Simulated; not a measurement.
Species: Au4+. Configuration: [Kr] 4d10 4f14 5s2 5p4 5d9 (not the ground configuration).

All-electron calculation, Dirac Kohn-Sham, PBE, spin-unpolarised, spherical densities, point nucleus; open shells fill j = l - 1/2 first. Program: a radial shooting solver on a logarithmic mesh with Libxc functionals.

Energy parts (hartree):
part                       energy
total                 -19040.1780
kinetic                21884.4089
electron-nucleus      -47813.9260
Hartree                 7252.7536
exchange-correlation    -363.4145

Orbitals (lengths in bohr, moments of r in powers of bohr; r(max) is where P^2 peaks):
orbital  occ.  eigenvalue (hartree)   r(max)
1s1/2       2             -2966.278  0.01041
2s1/2       2             -524.7012  0.06037
2p1/2       2             -503.1693  0.04446
2p3/2       4             -435.6954  0.05184
3s1/2       2             -125.4599   0.1699
3p1/2       2             -115.7957   0.1586
3p3/2       4             -100.9056   0.1735
3d3/2       4             -84.89472   0.1352
3d5/2       6             -81.69513   0.1393
4s1/2       2             -28.89967   0.3831
4p1/2       2             -24.77986   0.3814
4p3/2       4             -21.20851   0.4122
4d3/2       4             -14.47657   0.4052
4d5/2       6             -13.81120   0.4147
4f5/2       6              -5.17514   0.3731
4f7/2       8              -5.03438   0.3777
5s1/2       2              -6.02083   0.8453
5p1/2       2              -4.66360   0.8913
5p3/2       2              -4.02573   0.9678
5d3/2       4              -2.14399    1.138
5d5/2       5              -2.06688    1.169

The highest occupied level is 5d5/2 at -56.243 eV. Summed over all electrons, <r^2> = 34.62 bohr^2, which gives a Langevin (diamagnetic) susceptibility term of -27.4 x 10^-6 cm^3/mol.

Run time: the calculation behind this took 0.16 s of wall time on one thread (processor not recorded).
